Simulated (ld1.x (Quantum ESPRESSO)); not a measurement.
**Ta: ultrasoft pseudisation with PW91, fully relativistic reference atom.**

* Element: tantalum
* Generator: ld1.x (Quantum ESPRESSO) 7.5
* Type: ultrasoft
* Functional: PW91
* Relativity: fully relativistic
* Frozen core: [Kr] 4d10
* Valence charge: 27
* Reference configuration: 4f14 5s2 5p6 5d3 6s0 6p0 (charge +2)
* Partial waves: 5s (bound): rcut 1.65, rcutus 1.80 bohr; 6s (bound, empty): rcut 1.65, rcutus 1.80 bohr; 5p (bound): rcut 1.65, rcutus 2.15 bohr; 6p (bound, empty): rcut 1.65, rcutus 2.15 bohr; 5d (bound): rcut 2.25, rcutus 2.70 bohr; 5d channel at 1.25 Ry: rcut 2.25, rcutus 2.70 bohr; 4f (bound): rcut 1.05, rcutus 1.25 bohr; 4f channel at -2.4 Ry: rcut 1.05, rcutus 1.25 bohr
* Local potential: all-electron potential smoothed inside 1.25 bohr (lloc = -1)
* Core correction: Bessel-smoothed model core inside 1.15 bohr
* Augmentation charge: PSQ, inside the norm-conserving radii

Open shells are filled in proportion to 2j + 1 (rel_dist='average').

What the tests gave:

```
Ghost test                                : ghost state, extra bound levels that the all-electron valence spectrum of the same l lacks: s at -22.1 eV (p1/2, p3/2 not tested) (other channels not judged); a true bound ghost makes a file unfit for plane-wave use (spherical-Bessel basis up to 400 Ry, 20 bohr box)
Configuration tests                       : test run stopped at test 1 of 7 (negative rho)
Lowest eigenvalue of the overlap operator : -0.29 (p1/2 channel); it is negative, so in a basis up to 400 Ry S is not positive definite and the file is unfit for use
Density cutoff estimated by the generator : 521 Ry
```

A Bessel basis up to 400 Ry misses an occupied level by 0.02 Ry, so cutoffs were not judged. Note: ghost state, extra bound levels that the all-electron valence spectrum of the same l lacks: s at -22.1 eV (p1/2, p3/2 not tested) (other channels not judged). Its overlap operator is not positive definite in a basis up to 400 Ry (lowest eigenvalue p1/2 -0.29, p3/2 -0.20), so the file is unfit for use: the generalised eigenproblem breaks down once the basis is large enough, and its test numbers describe a broken file.

Generation and tests took about 2.8 s on one core of a shared server CPU.
